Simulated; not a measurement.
The gradient vanishes at this geometry of Cl3H3OSiTi (charge +1), reached from a start meant as [TiCl3(OSiH3)]+.

```xyz
9

Ti    -1.0941     0.8787     0.9517
Cl    -0.3070     2.9137     0.6873
Cl    -0.9705     0.2145     2.9971
Cl    -3.0821     0.6613     0.1515
O      0.1233    -0.0396    -0.0959
Si     1.1885    -0.9087    -1.0262
H      2.5374    -0.8765    -0.4324
H      1.0375    -0.5556    -2.4495
H      0.5670    -2.2880    -0.7838
```
Charge +1, spin multiplicity 2.

Problem. A frequency calculation with B3LYP (VWN5)/def2-TZVP, unrestricted follows. What does it show?

Solution. Minimum. Harmonic wavenumbers (cm⁻¹): 42, 53, 58, 102, 109, 123, 176, 190, 306, 359, 463, 473 (the lowest ones). No other multiplicity that converged ends lower. At this point <S²> = 0.77.
